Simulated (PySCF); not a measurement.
## NMR parameters of Ga(THF)H3

Ga(THF)H3, C4H11GaO, point group C1.

Geometry:
| atom | x (Å) | y (Å) | z (Å) |
| --- | --- | --- | --- |
| Ga1 | 0.208 | 0.364 | -2.397 |
| O2 | 0.425 | 0.739 | -0.314 |
| C3 | 1.233 | -0.183 | 0.427 |
| C4 | 0.262 | -1.010 | 1.284 |
| C5 | -1.111 | -0.365 | 1.030 |
| C6 | -0.749 | 0.993 | 0.457 |
| H7 | 1.939 | 0.397 | 1.044 |
| H8 | 1.808 | -0.772 | -0.299 |
| H9 | 0.266 | -2.069 | 0.994 |
| H10 | 0.543 | -0.956 | 2.346 |
| H11 | -1.674 | -0.941 | 0.281 |
| H12 | -1.728 | -0.290 | 1.936 |
| H13 | -1.500 | 1.432 | -0.213 |
| H14 | -0.500 | 1.725 | 1.246 |
| H15 | 1.729 | 0.498 | -2.794 |
| H16 | -0.800 | 1.540 | -2.704 |
| H17 | -0.382 | -1.104 | -2.262 |

GIAO calculations in PySCF 2.14.0 with density-fitted response routines on the PBE0-D3(BJ)/def2-SVP structure: isolated species, non-relativistic, equivalent atoms averaged; basis pcSseg-1 (pcSseg-2 on Ga).

Q: Give the isotropic shieldings (ppm) with B3LYP, PBE, PBE0.

A: 
| atoms | environment | B3LYP | PBE | PBE0 |
| --- | --- | --- | --- | --- |
| Ga1 | Ga bonded to O, 3 H | 1416 | 1366 | 1441 |
| O2 | oxygen bonded to 2 C, Ga | 270.0 | 260.4 | 276.7 |
| C3/C6 | carbon bonded to C, O, 2 H | 105.5 | 104.6 | 112.0 |
| C4/C5 | carbon bonded to 2 C, 2 H | 152.5 | 152.7 | 158.5 |
| H15/H16/H17 | hydrogen on a Ga bonded to O | 26.67 | 26.19 | 26.52 |
| H7/H8/H13/H14 | hydrogen on a carbon bonded to C, O | 27.57 | 27.30 | 27.47 |
| H9/H10/H11/H12 | hydrogen on a carbon bonded to 2 C | 29.51 | 29.28 | 29.40 |
| HOMO–LUMO gap (eV) | – | 7.22 | 5.58 | 7.65 |

Q: And the chemical shifts, against references computed in the same way?

A: 
```tsv
atoms	nucleus, reference	B3LYP	PBE	PBE0
Ga1	⁷¹Ga, [Ga(H2O)6]3+	383	381	376
O2	¹⁷O, H2O	64.0	74.3	57.8
C3/C6	¹³C, TMS	73.7	75.5	72.4
C4/C5	¹³C, TMS	26.8	27.3	25.9
H15/H16/H17	¹H, TMS	4.71	5.00	4.75
H7/H8/H13/H14	¹H, TMS	3.82	3.90	3.80
H9/H10/H11/H12	¹H, TMS	1.87	1.92	1.87
```

Q: Which part of the shielding of Ga1 depends on the functional?

A: Diamagnetic: B3LYP 2640, PBE 2641, PBE0 2641 ppm; paramagnetic: B3LYP -1225, PBE -1275, PBE0 -1200 ppm. The diamagnetic part, set mainly by inner electrons, hardly moves; the paramagnetic part goes with low-lying magnetically allowed excitations and carries the spread.

Q: What couplings does PBE/pcJ-1 (pcSseg-1 on Ga) (without the spin–dipole term) give?

A: ¹J(C3,H7) = 142.2, ¹J(C4,H9) = 128.1, ¹J(C4,C5) = 28.6, ¹J(C3,C4) = 28.5, ¹J(O2,C3) = 22.2, ²J(H15,H16) = 20.1, ²J(H9,H10) = -12.0, ²J(H7,H8) = -9.1, ²J(O2,H7) = -7.9, ²J(O2,H15) = -6.3, ²J(C3,C6) = 2.6, ²J(C4,H11) = -2.4, ³J(H9,H11) = 8.5, ³J(H7,H9) = 7.7 Hz (averaged over equivalent pairs; isotopes ¹³C, ¹H, ¹⁷O).

Relativistic effects, spin–orbit coupling among them, are left out; they matter for Ga and for the light atoms bonded to it. Experimental scales use liquid or dissolved standards, which lie at an offset from isolated H2O (liquid H2O: subtract about 36 ppm).

Wall-clock times with 17 atoms in the input: B3LYP/pcSseg-1 Ga:pcSseg-2 NMR shielding, 82 s; PBE0/pcSseg-1 Ga:pcSseg-2 NMR shielding, 1.8 min; PBE/pcSseg-1 Ga:pcSseg-2 NMR shielding, 2 min; PBE/pcJ-1 Ga:pcSseg-1 indirect spin-spin coupling, 2.4 min. They ran on one thread of Intel Xeon at 2.5 GHz. The times give a sense of scale, and aren't a controlled comparison. The hosts were shared, so the times are rough.
